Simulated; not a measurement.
Values are calculated unless marked as measured or tabulated.
Initial-state core-level shifts of the radon ion Rn2+ when its valence configuration changes from [Hg] 6p4. Level of theory: scalar-relativistic Kohn-Sham, BLYP, spin-unpolarised, spherical densities, finite nucleus; Fermi nuclear charge, rms radius 5.6915 fm (a radial shooting solver on a logarithmic mesh with Libxc functionals). Shifts are changes of the shell-averaged eigenvalues in eV (positive: less bound); the change of the density at the nucleus, which sets a Mossbauer isomer shift, is in e/bohr^3, on a base of 4.096e+06.

valence                         1s       2s       4d       5p  density at nucleus
[Xe] 4f14 5d9 6s2 6p5       -7.461   -7.753   -7.299   -6.092              +125.9
[Xe] 4f14 5d10 6s1 6p5      -1.802   -1.774   -1.784   -1.708              -581.9
[Xe] 4f12 5d10 6s2 6p6     -49.437  -53.206  -45.908  -20.181              +887.2
[Xe] 4f14 5d8 6s2 6p6      -14.996  -15.605  -14.638  -12.117              +254.2
[Xe] 4f13 5d9 6s2 6p6      -32.024  -34.181  -30.193  -16.172              +567.0
[Xe] 4f14 5d10 6p6          -3.564   -3.509   -3.529   -3.374             -1186.7
[Xe] 4f14 5d9 6s1 6p6       -9.213   -9.481   -9.035   -7.739              -495.6
[Xe] 4f14 5d9.5 6s2 6p4.5   -3.721   -3.864   -3.645   -3.055               +62.7
[Xe] 4f13 5d10 6s2 6p5     -24.358  -26.193  -22.743  -10.052              +436.2

Time and hardware: 10 timed runs behind this took 0.11 s of wall time each, on one thread (processor not recorded).
